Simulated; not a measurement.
Am II, configuration [Rn] 5f7 7s1 (the NIST ground configuration). Method: Dirac Kohn-Sham, PBE, spin-unpolarised, spherical densities, finite nucleus; open shells are shared between the two j in proportion to 2j + 1; Fermi nuclear charge, rms radius 5.9048 fm; computed with a radial shooting solver on a logarithmic mesh with Libxc functionals.

Normalised radial functions P(r) = r R(r) (large component), r in bohr:

```
   r/bohr * 5d5/2, o 6p1/2, + 7s1/2 (the largest magnitude, 1.23, reaches the edge; | marks zero, & curves that meet)
 0.003051                             *&
 0.004202                             *&
  0.00574                             *+o
 0.007905                             *+o
  0.01089                             &  o
  0.01499                             +* o
  0.02048                            +|*  o
   0.0282                            +|  *o
  0.03884                            +| o  *
  0.05349                            &|       *
  0.07366                         o   |+         *
   0.1006                        o    | +       *
   0.1386                            o|+ *
   0.1908                    *      + |     o
   0.2628             *            +  |      o
   0.3591                     *     o |+
   0.4945                  o          |   +       *
   0.6809                       o     |+                         *
   0.9377                        +    |          o             *
    1.291                        +    |            *       o
    1.764                             | + *             o
     2.43                             |*       o+
    3.346                             *  o         +
    4.608                             &         +
    6.295                             &    +
    8.669                             &+
    11.94                             &
```

5d5/2: eigenvalue -112.83 eV, 2 radial nodes at r = 0.152, 0.411 bohr, <r> = 0.837 bohr, 90 % of the charge inside 1.22 bohr. 6p1/2: eigenvalue -37.284 eV, 4 radial nodes at r = 0.0495, 0.147, 0.341, 0.766 bohr, <r> = 1.56 bohr, 90 % of the charge inside 2.25 bohr. 7s1/2: eigenvalue -9.031 eV, 6 radial nodes at r = 0.0145, 0.0602, 0.155, 0.338, 0.714, 1.66 bohr, <r> = 3.73 bohr, 90 % of the charge inside 5.40 bohr.

Cost: the calculation behind this took 0.26 s (wall time) on one thread (processor not recorded).
